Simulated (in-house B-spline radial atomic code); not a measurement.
Configurations of the hassium ion Hs⁶⁺, with energies counted from [Rn] 5f14 (6d3/2)2. Method: Dirac-Hartree-Fock, average of each configuration as written, Fermi nucleus of rms radius 5.96664 fm. Calculated with a B-spline radial code for spherical atoms. Energies include first-order Breit, QED and recoil terms.

Occupations are held fixed; configurations that lie above the ionisation limit could autoionise.

```json
{"configuration": "[Rn] 5f14 (6d5/2)2", "E - E(ref) (eV)": "5.272", "highest orbital": "6d5/2", "its <r> (bohr)": "1.677"}
{"configuration": "[Rn] 5f14 (6d5/2)1 9s1", "E - E(ref) (eV)": "54.752", "highest orbital": "9s1/2", "its <r> (bohr)": "5.831"}
{"configuration": "[Xe] 4f14 5d10 5f14 6s2 (6p1/2)1 (6p3/2)4 (6d3/2)2 (6f5/2)1", "E - E(ref) (eV)": "111.23", "highest orbital": "6f5/2", "its <r> (bohr)": "2.591"}
{"configuration": "[Xe] 4f14 5d10 5f14 6s2 (6p1/2)1 (6p3/2)4 (6d3/2)1 (6d5/2)1 (8f7/2)1", "E - E(ref) (eV)": "137.12", "highest orbital": "8f7/2", "its <r> (bohr)": "7.099"}
{"configuration": "[Xe] 4f14 5d10 5f14 6s2 (6p1/2)1 (6p3/2)4 (6d3/2)1 (6d5/2)1 (7g7/2)1", "E - E(ref) (eV)": "141.08", "highest orbital": "7g7/2", "its <r> (bohr)": "8.501"}
{"configuration": "[Xe] 4f14 (5d3/2)4 (5d5/2)5 5f14 6s2 6p6 (6d3/2)2 7s1", "E - E(ref) (eV)": "233.79", "highest orbital": "7s1/2", "its <r> (bohr)": "2.136"}
{"configuration": "[Xe] (4f5/2)6 (4f7/2)7 5d10 5f14 6s2 6p6 (6d3/2)2 (10p1/2)1", "E - E(ref) (eV)": "902.12", "highest orbital": "10p1/2", "its <r> (bohr)": "8.775"}
```

(1) Order these further configurations by energy, lowest first.
A. [Rn] (5f5/2)5 (5f7/2)8 (6d5/2)2 7s1
B. [Xe] (4f5/2)5 (4f7/2)8 5d10 5f14 6s2 6p6 (6d3/2)1 (6d5/2)1 8s1
C. [Rn] 5f14 (6d5/2)1 (9d3/2)1
D. [Xe] 4f14 5d10 5f14 6s2 (6p1/2)1 (6p3/2)4 (6d3/2)1 (6d5/2)1 (6g7/2)1
E. [Rn] (5f5/2)6 (5f7/2)7 (6d3/2)1 (6d5/2)1 (7f5/2)1

(2) How far above the reference does [Xe] 4f14 (5d3/2)4 (5d5/2)5 5f14 6s2 6p6 (6d3/2)2 (7g9/2)1 lie?

(3) How far above the reference does [Xe] (4f5/2)5 (4f7/2)8 5d10 5f14 6s2 6p6 (6d5/2)2 (7d3/2)1 lie?

(4) How far above the reference does [Rn] 5f14 (6d3/2)1 (6d5/2)1 lie?

## Answers

(1) C (61.994 eV), A (62.068 eV), E (98.715 eV), D (136.03 eV), B (910.91 eV).

(2) 289.62 eV; its least bound orbital is 7g9/2 with <r> = 8.503 bohr.

(3) 912.63 eV; its least bound orbital is 7d3/2 with <r> = 3.279 bohr.

(4) 2.7746 eV; its least bound orbital is 6d5/2 with <r> = 1.68 bohr.

Run times: 16 timed runs behind this needed 1.8 to 2.3 s of wall time each (median 2.1 s), on one thread (processor not recorded).
